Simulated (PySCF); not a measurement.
## Telling isomers of C5H4FN apart by NMR

Rapidly exchanging positions averaged, one computed conformer, relativity neglected, gas phase. Shieldings: GIAO PBE0/pcSseg-1; J: B3LYP/pcJ-1 (spin–dipole term left out of most H,H and C,H couplings); GFN2-xTB structure; PySCF.

δ = σ(ref) − σ, references computed at the same level: 1H (σ = 31.72 ppm) and 13C (σ = 186.93 ppm) vs TMS. Multiplet labels drop J under 1 Hz and among equivalent protons, and merge close values. Unscaled 3J(H,H) run several per cent high. One-bond C–F couplings are unscaled and too large by tens of Hz. Shifts are as computed. Against solution values, carbons near 30 ppm lie about +3 ppm off and those near 130 ppm about +5 ppm. Of 1211 compounds with measured shifts, 218 miss one by over three times the rms of a fit or turn the order of signals round; such compounds aren't used in these exercises.

(1) Tabulate the signals of `Fc1cccnc1`, `Fc1ccccn1` and their relative energies.

(2) What is the quickest way to tell Fc1cccnc1 from Fc1ccccn1?

## Answers

(1) 
```tsv
SMILES	carbon types	δC	δH	E rel. (kcal/mol)
Fc1cccnc1	1×C 4×CH	169.3, 151.1, 144.5, 129.3, 128.7	8.90 (dd, 1H), 8.79 (ddt, 1H), 7.64 (m, 1H), 7.45 (ddd, 1H)	7.0
Fc1ccccn1	1×C 4×CH	174.2, 155.1, 146.3, 125.3, 114.5	8.65 (ddd, 1H), 8.03 (m, 1H), 7.25 (ddd, 1H), 7.04 (dd, 1H)	0.0
```

Energies are electronic energies at PBE0/pcSseg-1 on these geometries, without zero-point or thermal terms, each for the one conformer computed, which needn't be the lowest.

(2) Both give the same number of carbon signals, with the same numbers of each carbon type, so the positions decide. The first has an aromatic carbon bearing fluorine (C) at 169.3 ppm, the second an aromatic CH at 114.5 ppm. Their most deshielded carbons lie at 169.3 and 174.2 ppm.

Wall-clock times with 11 atoms in the input: PBE0/pcSseg-1 NMR shielding (2 runs), 12 to 13 s each; B3LYP/pcJ-1 indirect spin-spin coupling (2 runs), 34 to 37 s each. They ran on one thread (processor not recorded). This isn't a like-for-like benchmark.
